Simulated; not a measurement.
Consider the substitution at a C–Si bond: `C=C[SiH](Cl)S[SiH2]Cl` + `CC[SeH]` → `C=C[Se]CC` + `Cl[SiH2]S[SiH2]Cl`.

Computed with an electronic-structure code on PBE0-D4/def2-TZVP structures; ΔE is electronic, products minus reactants. CBS: MP2 limit from def2 TZ/QZ plus the TZ coupled-cluster correction, frozen cores. For Se outer-core shells are correlated without core-valence functions, which leaves a few kJ/mol of doubt a bond. Scalar relativity is left out up to krypton. One conformer a species, not always the lowest.

```json
{"species": "`C=C[SiH](Cl)S[SiH2]Cl`", "HF/CBS(def2) energy (Eh)": "-1973.93472"}
{"species": "`CC[SeH]`", "HF/CBS(def2) energy (Eh)": "-2479.15828"}
{"species": "`C=C[Se]CC`", "HF/CBS(def2) energy (Eh)": "-2556.06253"}
{"species": "`Cl[SiH2]S[SiH2]Cl`", "HF/CBS(def2) energy (Eh)": "-1897.01206"}
```

Problem. Work out ΔE.

Solution. ΔE = (-2556.06253) + (-1897.01206) − (-1973.93472) − (-2479.15828) = 0.01841 Eh = +11.6 kcal/mol. CCSD(T)/CBS gives +10.3 kcal/mol.

Largest T1 diagnostic among the species: 0.011.

The D4 term adds +0.9 kcal/mol with B3LYP and +0.7 kcal/mol with PBE0; it sums over pairs of atoms, weighted by their polarisabilities, and B3LYP, whose exchange is more repulsive, gets the larger term. In def2-TZVPP, CCSD(T) changes the Hartree–Fock value by −1.7 kcal/mol (the triples alone add −0.3 kcal/mol) and MP2 changes it by −2.2 kcal/mol.

B3LYP here is the variant with VWN-RPA as its local correlation; programs differ in this.

Wall times of runs on species here (9 to 13 atoms): PBE0-D4/def2-TZVPP single point (4 runs), 1.7 to 8 s each on 2 threads, plus one NVIDIA H100 GPU for 2 of the runs; PBE0-D4/def2-TZVP vibrational analysis, 2.3 min on 2 threads. The processor was AMD EPYC 7R13 (where recorded). Some hosts and some GPUs were shared, so the times are rough. The program was a development build.
